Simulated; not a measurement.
Results of a calculation; reference values are marked as such.
Species: Mc+. Configuration: [Hg] 5f14 6p5 6d10 7s2 7p3 (not the ground configuration). Code: a radial shooting solver on a logarithmic mesh with Libxc functionals. Model: scalar-relativistic Kohn-Sham, LDA (Slater exchange, Perdew-Wang correlation), spin-polarised, spherical densities, finite nucleus; open shells are filled with parallel spins first (spin-orbit coupling, left out, can overturn this in heavy ions); Fermi nuclear charge, rms radius 6.1 fm (estimated from 0.836 A^(1/3) + 0.57 fm).

Radial electron density D(r) = 4 pi r^2 rho(r):

```
   r/bohr * D(r) (the largest magnitude, 243, reaches the edge; | marks zero)
 0.002498 |                                  *
 0.002908 |                                     *
 0.003413 |                                       *
 0.004005 |                                         *
   0.0047 |                                         *
 0.005471 |                                         *
  0.00642 |                                        *
 0.007534 |                                      *
 0.008842 |                                    *
  0.01038 |                                  *
  0.01208 |                                  *
  0.01418 |                                   *
  0.01663 |                                       *
  0.01952 |                                            *
  0.02273 |                                                  *
  0.02667 |                                                     *
   0.0313 |                                                      *
  0.03673 |                                                   *
   0.0431 |                                              *
  0.05017 |                                           *
  0.05888 |                                            *
   0.0691 |                                                 *
  0.08108 |                                                      *
  0.09439 |                                                     *
   0.1108 |                                               *
     0.13 |                                       *
   0.1525 |                                     *
    0.179 |                                        *
   0.2084 |                                          *
   0.2446 |                                     *
    0.287 |                           *
   0.3368 |                   *
   0.3921 |                 *
   0.4601 |                  *
     0.54 |                *
   0.6336 |             *
   0.7436 |         *
   0.8657 |      *
    1.016 |     *
    1.192 |   *
    1.399 |  *
    1.629 | *
    1.911 |*
    2.243 |*
    2.632 |*
    3.089 *
    3.596 *
     4.22 *
    4.952 *
    5.811 *
    6.765 *
    7.939 *
    9.316 *
```

D(r) has 5 maxima, at r = 0.00478, 0.0296, 0.0871, 0.203, 0.468 bohr, and minima at 0.0116, 0.0531, 0.148, 0.386 bohr, inside which lie 1.77, 10.48, 30.18, 62.89 electrons.

Cost: the calculation behind this took 0.53 s (wall time) on one thread (processor not recorded).
